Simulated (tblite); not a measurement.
Compound: C₃H₁₂BrPSi₃.
Numbering: `[SiH3:1][P:2]1[SiH2:3][CH2:4][CH2:5][CH2:6][Si@@H:7]1[Br:8]` (hydrogens: H9, H10, H11 on Si1; H12, H13 on Si3; H14, H15 on C4; H16, H17 on C5; H18, H19 on C6; H20 on Si7)

Computed with GFN2-xTB (tblite), gas phase: L-BFGS steps from a force-field or distance-geometry start until the largest atomic force falls under 0.01 eV/Å.

The end geometry, which sets the zero of energy:
```
atom  x, y, z in Å
Si1     3.2820   -0.4418   -0.1971
P2      1.2982   -0.1598   -1.1747
Si3    -0.0224   -1.7014   -0.2529
C4     -1.8101   -1.0535   -0.3646
C5     -2.1090    0.2097    0.4460
C6     -1.4604    1.4661   -0.1329
Si7     0.4311    1.4831    0.0292
Br8     1.1762    3.4129   -0.7839
H9      3.8062   -1.6954   -0.7279
H10     3.1449   -0.5222    1.2615
H11     4.0878    0.7168   -0.5679
H12     0.1511   -2.9258   -1.0306
H13     0.3170   -1.9456    1.1565
H14    -2.4755   -1.8487   -0.0235
H15    -2.0650   -0.8685   -1.4109
H16    -1.7838    0.0686    1.4814
H17    -3.1936    0.3605    0.4687
H18    -1.7410    1.5586   -1.1860
H19    -1.8677    2.3444    0.3738
H20     0.8290    1.5526    1.4396
```

**Question.** These geometries come from the run, each turned onto the end geometry. Order them by energy, lowest first.
A.
```
atom  x, y, z in Å
Si1     3.1414   -0.4457   -0.1949
P2      1.2518   -0.1003   -1.3229
Si3     0.0380   -1.6661   -0.2913
C4     -1.7642   -1.0709   -0.3435
C5     -2.0776    0.2055    0.4390
C6     -1.4253    1.4714   -0.1141
Si7     0.4666    1.5034   -0.0105
Br8     1.1835    3.4627   -0.7927
H9      3.6907   -1.7051   -0.6567
H10     2.8556   -0.5098    1.2448
H11     4.0224    0.6707   -0.4845
H12     0.2014   -2.9214   -1.0121
H13     0.4406   -1.8103    1.1148
H14    -2.3699   -1.8836    0.0532
H15    -2.0665   -0.9388   -1.3866
H16    -1.8033    0.0729    1.4896
H17    -3.1597    0.3561    0.4144
H18    -1.7235    1.6038   -1.1582
H19    -1.8035    2.3311    0.4365
H20     0.8965    1.3853    1.3795
```
B.
```
atom  x, y, z in Å
Si1     3.1910   -0.4470   -0.1994
P2      1.2870   -0.1311   -1.3100
Si3     0.0286   -1.6597   -0.2935
C4     -1.7788   -1.0655   -0.3474
C5     -2.0933    0.2085    0.4406
C6     -1.4421    1.4720   -0.1196
Si7     0.4537    1.4652   -0.0223
Br8     1.1768    3.4278   -0.7498
H9      3.7022   -1.7349   -0.6640
H10     2.8876   -0.5110    1.2411
H11     4.0478    0.7035   -0.4849
H12     0.2123   -2.9182   -1.0099
H13     0.4340   -1.8286    1.1106
H14    -2.4026   -1.8674    0.0507
H15    -2.0750   -0.9256   -1.3901
H16    -1.7855    0.0729    1.4828
H17    -3.1794    0.3553    0.4317
H18    -1.7430    1.6048   -1.1630
H19    -1.8304    2.3348    0.4267
H20     0.9041    1.4549    1.3736
```
C.
```
atom  x, y, z in Å
Si1     3.2227   -0.4490   -0.2039
P2      1.2940   -0.1406   -1.2642
Si3     0.0063   -1.6761   -0.2884
C4     -1.7963   -1.0624   -0.3567
C5     -2.1022    0.2069    0.4424
C6     -1.4575    1.4656   -0.1353
Si7     0.4377    1.4753   -0.0183
Br8     1.1866    3.4377   -0.7438
H9      3.7493   -1.7256   -0.6668
H10     2.9731   -0.5168    1.2361
H11     4.0807    0.6920   -0.4915
H12     0.2063   -2.9280   -1.0194
H13     0.4091   -1.8508    1.1174
H14    -2.4306   -1.8640    0.0243
H15    -2.0932   -0.9049   -1.3962
H16    -1.7868    0.0783    1.4814
H17    -3.1876    0.3496    0.4704
H18    -1.7736    1.5904   -1.1750
H19    -1.8295    2.3354    0.4100
H20     0.8866    1.4978    1.3814
```
D.
```
atom  x, y, z in Å
Si1     3.2460   -0.4514   -0.1973
P2      1.2965   -0.1445   -1.2461
Si3    -0.0056   -1.6815   -0.2838
C4     -1.8092   -1.0634   -0.3564
C5     -2.1062    0.2070    0.4485
C6     -1.4627    1.4677   -0.1341
Si7     0.4376    1.4860   -0.0139
Br8     1.1874    3.4432   -0.7534
H9      3.7854   -1.7183   -0.6810
H10     3.0353   -0.5230    1.2549
H11     4.1043    0.6873   -0.5113
H12     0.1898   -2.9261   -1.0225
H13     0.3776   -1.8725    1.1217
H14    -2.4535   -1.8682    0.0067
H15    -2.0950   -0.8891   -1.3968
H16    -1.7664    0.0730    1.4797
H17    -3.1937    0.3513    0.4754
H18    -1.7815    1.5749   -1.1749
H19    -1.8482    2.3419    0.3977
H20     0.8570    1.5163    1.3903
```
E.
```
atom  x, y, z in Å
Si1     3.2788   -0.4499   -0.1882
P2      1.3101   -0.1504   -1.2005
Si3    -0.0152   -1.6862   -0.2714
C4     -1.8085   -1.0512   -0.3662
C5     -2.1031    0.2089    0.4492
C6     -1.4657    1.4667   -0.1380
Si7     0.4284    1.4840    0.0059
Br8     1.1696    3.4258   -0.7803
H9      3.8041   -1.7082   -0.7067
H10     3.1105   -0.5290    1.2673
H11     4.1086    0.6958   -0.5448
H12     0.1569   -2.9190   -1.0352
H13     0.3279   -1.9069    1.1410
H14    -2.4592   -1.8506   -0.0077
H15    -2.0846   -0.8712   -1.4078
H16    -1.7579    0.0653    1.4776
H17    -3.1886    0.3541    0.4950
H18    -1.7653    1.5609   -1.1855
H19    -1.8697    2.3389    0.3814
H20     0.8180    1.5330    1.4185
```

**Answer.** E (0.002 eV), D (0.010 eV), C (0.019 eV), B (0.034 eV), A (0.075 eV).

In the order of the answer:

```
step  E above end (eV)  largest force (eV/Å)  rms force component (eV/Å)  rms distance from end (Å)  rms bond change (Å)  bond most changed (Å)
  29             0.002                  0.05                       0.014                      0.024                0.001          Si1–P2 +0.004
  19             0.010                  0.11                       0.031                      0.052                0.002          C6–Si7 +0.006
  15             0.019                  0.11                       0.037                      0.074                0.002          Si1–P2 -0.007
   9             0.034                  0.14                       0.039                      0.102                0.003         Si7–Br8 -0.008
   3             0.075                  0.29                       0.090                      0.122                0.004          Si1–H9 -0.009
```

What follows is the cost of the whole relaxation. Time: 2.7 s wall. Hardware: an Intel Xeon at 2.50 GHz with one thread, on a shared host.
